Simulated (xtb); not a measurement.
xtb input:

```bash
xtb mol.xyz --gfn 2 --ohess tight --chrg -1 --uhf 1
```
mol.xyz:
```
2

Cl     1.10731944     0.00047962     0.01735463
Br    -1.03825660     0.03306720     0.00053194
```

What final total energy does it print?

-8.88001 Eh (GFN2-xTB).
